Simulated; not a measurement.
Species: the uranium ion U3+. Configuration: [Rn] 5f3. Method: scalar-relativistic Kohn-Sham, PBE, spin-polarised, spherical densities, finite nucleus; open shells are filled with parallel spins first (spin-orbit coupling, left out, can overturn this in heavy ions); Fermi nuclear charge, rms radius 5.8571 fm; computed with a radial shooting solver on a logarithmic mesh with Libxc functionals.

Normalised radial functions P(r) = r R(r), r in bohr:

r         5d down    6s up  6s down
0.001522   0.0001   0.0856   0.0850
0.002364   0.0003   0.1071   0.1064
0.0037     0.0008   0.1256   0.1248
0.005745   0.0026   0.1300   0.1291
0.00892    0.0080   0.1032   0.1025
0.01385    0.0240   0.0265   0.0263
0.0215     0.0670  -0.0963  -0.0957
0.03339    0.1657  -0.1931  -0.1918
0.05184    0.3366  -0.1151  -0.1143
0.0805     0.4827   0.1658   0.1647
0.125      0.2975   0.2400   0.2383
0.1941    -0.3600  -0.2167  -0.2153
0.3013    -0.6591  -0.2748  -0.2727
0.4679     0.2646   0.4659   0.4630
0.7265     1.2127   0.1816   0.1779
1.128      0.8840  -0.8803  -0.8763
1.752      0.2342  -0.7978  -0.7995
2.72       0.0197  -0.2048  -0.2103
4.223      0.0003  -0.0133  -0.0143

5d down: eigenvalue -120.70 eV, 2 radial nodes at r = 0.156, 0.427 bohr, <r> = 0.882 bohr, 90 % of the charge inside 1.28 bohr. 6s up: eigenvalue -71.123 eV, 5 radial nodes at r = 0.0154, 0.0633, 0.163, 0.358, 0.780 bohr, <r> = 1.46 bohr, 90 % of the charge inside 2.07 bohr. 6s down: eigenvalue -69.373 eV, 5 radial nodes at r = 0.0154, 0.0633, 0.163, 0.358, 0.779 bohr, <r> = 1.47 bohr, 90 % of the charge inside 2.08 bohr.

Time and hardware: the run behind this took 0.32 s of wall time on one thread (processor not recorded).
